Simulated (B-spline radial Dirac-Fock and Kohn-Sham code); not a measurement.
# Elastic scattering of 106 eV electrons by atomic seaborgium

Calculated with a radial atomic solver, using relativistic (Dirac) partial waves in the static field of the Dirac-Fock atom with Furness-McCarthy exchange, without polarisation or absorption potentials. Below a few hundred eV the neglected polarisation potential matters, most of all at small angles.

Input of the calculation (task.json; shells as n, l, electrons):

```json
{"items": [{
  "Z": 106,
  "q": 0,
  "cfg": [[1, 0, 2], [2, 0, 2], [2, 1, 6], [3, 0, 2], [3, 1, 6], [3, 2, 10], [4, 0, 2], [4, 1, 6], [4, 2, 10], [4, 3, 14], [5, 0, 2], [5, 1, 6], [5, 2, 10], [5, 3, 14], [6, 0, 2], [6, 1, 6], [6, 2, 4], [7, 0, 2]],
  "A": 269,
  "rrms": 5.9666,
  "do": "elastic",
  "energies": [[106.0, 0]],
  "theta": [0, 0.5, 1, 2, 4, 8, 12, 16, 24, 32, 45, 60, 75, 90, 105, 120, 135, 150, 165, 180]
}]}
```

Run with: `python xray2_run.py task.json out`

| θ (°) | dσ/dΩ (a₀²/sr) | Sherman function |
| --- | --- | --- |
| 0 | 139 | 0.000 |
| 0.5 | 139 | 0.001 |
| 1 | 138 | 0.001 |
| 2 | 136 | 0.003 |
| 4 | 129 | 0.005 |
| 8 | 104 | 0.012 |
| 12 | 73.8 | 0.021 |
| 16 | 46.8 | 0.033 |
| 24 | 13.6 | 0.077 |
| 32 | 2.03 | 0.158 |
| 45 | 0.773 | -0.497 |
| 60 | 0.907 | -0.327 |
| 75 | 0.0602 | 0.617 |
| 90 | 0.294 | 0.343 |
| 105 | 0.0588 | -0.992 |
| 120 | 1.06 | -0.113 |
| 135 | 1.11 | -0.019 |
| 150 | 0.0465 | 0.176 |
| 165 | 3.45 | -0.011 |
| 180 | 6.90 | 0.000 |

Q: What integrated cross sections go with this distribution?

A: The total elastic cross section is 38.7 a₀², the first transport cross section 10.7 a₀² and the second, weighted with (3/2) sin²θ, 9.22 a₀². The mean deflection is ⟨1 − cos θ⟩ = 0.275, and 13 % of the collisions scatter beyond 90°.

On this grid of angles the cross section has minima near 45°, 75°, 105°, 150°, from interference among the few low partial waves with large phase shifts.
